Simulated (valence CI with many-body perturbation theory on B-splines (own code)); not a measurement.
**Valence orbitals of No63+**

Method: configuration interaction combined with many-body perturbation theory (CI+MBPT): three valence electrons over a frozen Dirac-Fock core [Kr], radial functions for each j: 7 s, 7 p, 8 d, 6 f, 4 g, 1 h, with the one-electron correlation potential Σ1 (screened to all orders), the two-electron term Σ2, the three-electron term Σ3, Breit, model QED; selected single and double excitations, second order for the rest, scaled by the run's own slope (own B-spline code, finite nucleus).

The last digits are not significant, and no measured levels were compared; by estimate large intervals hold to a few tenths of a per cent, small ones and those within an open d or f shell to about a per cent. Excitations out of the core, of the other parity, are not computed and may begin above about 216 eV (a cautious bound); beyond it only levels of the ground parity were kept, without lifetimes.

These are the spectroscopic orbitals of the CI (the correlating ones are not listed), shaped by the core and the other valence electrons. h is the expectation value of the core's Dirac-Fock operator, without the valence repulsion; Σ1 is computed up to l = 3 at one energy for each symmetry, that of its lowest orbital but kept below the first core excitation, so for empty shells it is not the orbital's own correlation shift; Breit and QED include the response of the core.

```tsv
Orbital	h (hartree)	Σ1 (cm⁻¹)	Breit (cm⁻¹)	QED (cm⁻¹)	⟨r⟩ (bohr)
5s1/2	-117.78	-13853	24019	17643	0.4288
6s1/2	-77.371	-5600	12586	9477	0.6516
7s1/2	-54.746	-2951	7306	5646	0.9217
5p1/2	-114.37	-14601	36703	2926	0.4276
6p1/2	-75.507	-6069	19682	1602	0.6536
7p1/2	-53.619	-3240	11407	964	0.9271
5p3/2	-105.48	-11145	17505	3482	0.4659
6p3/2	-70.699	-4926	9673	1946	0.6995
7p3/2	-50.722	-2707	6759	1187	0.9812
4d3/2	-165.47	-26559	35408	-2189	0.2609
5d3/2	-100.45	-13435	16091	-778	0.4571
6d3/2	-67.943	-6248	8852	-401	0.6981
4d5/2	-161.64	-24669	22503	-359	0.2685
5d5/2	-98.68	-12974	10391	25.9	0.4662
6d5/2	-66.962	-5971	5776	38.0	0.7091
4f5/2	-150.01	-50841	13915	-2505	0.2402
5f5/2	-93.566	-13301	6258	-986	0.4451
4f7/2	-148.81	-41428	5716	-1641	0.2435
5f7/2	-92.986	-12318	2649	-589	0.4488
5g7/2	-89.143		349	-518	0.4080
5g9/2	-88.909		-716	-335	0.4100
```

Among the shells of the start configuration 4d3, Σ1 is largest in size for 4d3/2, where it is 0.073 % of h.

Lowest root of each symmetry, sizes in configuration state functions:

```tsv
J	Parity	Roots	Reference	Variational	Second order	Change by selected CI (cm⁻¹)	Change by second order (cm⁻¹)
1/2	even	2	59	2155	2455	-3009	-1
3/2	even	5	104	4021	4263	-3294	-1
5/2	even	5	126	4830	5519	-2308	-1
7/2	even	3	123	4535	6047	-2818	-1
9/2	even	3	107	3872	5502	-2731	-1
11/2	even	1	75	2575	4708	-2678	-1
1/2	odd	2	71	3217	2395	-2700	0
3/2	odd	3	126	5772	5794	-4016	-1
5/2	odd	4	150	6547	8287	-4339	-1
7/2	odd	3	150	6202	4402	-2053	-1
9/2	odd	3	128	5776	3587	-2138	-1
11/2	odd	2	95	4708	2596	-2524	-2
```

The calculation behind this took 32 s (wall time) on one thread of Intel Xeon at 2.3 GHz. The host was shared with other jobs, which can slow a run.
